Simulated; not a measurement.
Initial-state core-level shifts of neutral mendelevium when its valence configuration changes from [Rn] 5f13 7s2. Method: non-relativistic Kohn-Sham, PBE, spin-unpolarised, spherical densities, point nucleus; relativity is left out, which matters for an element this heavy; computed with a radial shooting solver on a logarithmic mesh with Libxc functionals. Shifts are changes of the shell-averaged eigenvalues in eV (positive: less bound); the change of the density at the nucleus, which sets a Mossbauer isomer shift, is in e/bohr^3, on a base of 7.46e+05.

valence                1s       3d       4p      6p  density at nucleus
5f12.5 6d0.5 7s2   -3.417   -3.712   -3.668  -1.549               +8.03
5f10.5 6d2.5 7s2  -16.967  -18.645  -18.310  -6.716              +39.90
5f13 7s1.5 7p0.5   -0.588   -0.586   -0.587  -0.575               -3.72
5f13 6d0.5 7s1.5   +0.868   +0.880   +0.879  +0.834               -5.65
5f11 6d2 7s2      -13.543  -14.846  -14.602  -5.513              +31.88
5f12 7s2 7p1      -10.201  -10.839  -10.729  -6.125              +22.23
5f13 7s1 7p1       -1.153   -1.151   -1.151  -1.127               -7.71
5f11 6d2.5 7s1.5  -12.392  -13.681  -13.441  -4.457              +24.36
5f11 6d1 7s2 7p1  -17.105  -18.438  -18.180  -8.783              +38.56

Run times: 10 timed runs behind this needed 0.13 to 0.16 s of wall time each (median 0.14 s), on one thread (processor not recorded).
